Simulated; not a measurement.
The program was given this input:
Input:
```yaml
crystal:
  periodic: [false, false, false]
  atoms:
    - {symbol: C, position_ang: [-0.76596115, 1.13457554, 0.04321457]}
    - {symbol: C, position_ang: [-1.36282008, -0.12550981, -0.05286156]}
    - {symbol: C, position_ang: [-0.61165995, -1.29037458, 0.00180888]}
    - {symbol: C, position_ang: [0.76596115, -1.13457554, -0.04321457]}
    - {symbol: C, position_ang: [1.36282008, 0.12550981, 0.05286156]}
    - {symbol: C, position_ang: [0.61165995, 1.29037458, -0.00180888]}
    - {symbol: H, position_ang: [-1.38048513, 2.00817218, 0.23976822]}
    - {symbol: H, position_ang: [-2.42662031, -0.20356231, -0.25702087]}
    - {symbol: H, position_ang: [-1.07254586, -2.26329428, -0.06190391]}
    - {symbol: H, position_ang: [1.38048513, -2.00817218, -0.23976822]}
    - {symbol: H, position_ang: [2.42662031, 0.20356231, 0.25702087]}
    - {symbol: H, position_ang: [1.07254586, 2.26329428, 0.06190391]}
basis:
  gaussian:
    orbitals: 6-311++G__.json
hamiltonian:
  xc: cam_b3lyp
total_charge: 1
magnetization: {spin_polarized: true, initial_magnetization: 1}
```
This is the benzene radical cation (a doublet) at a fixed, slightly puckered GFN2-xTB geometry, not at its planar minimum. The basis file holds 6-311++G** in the JSON format of the Basis Set Exchange.

Question: What is the computed <S^2> (unnamed code with CAM-B3LYP/6-311++G**)?

Answer: 0.772

Question: Predict the number of basis functions from CAM-B3LYP/6-311++G**.

Answer: 174

Question: Estimate the total energy that CAM-B3LYP/6-311++G** returns for this input.

Answer: -231.823445 Ha

Question: Roughly what does it cost on one core?

Answer: roughly 25 core-seconds.
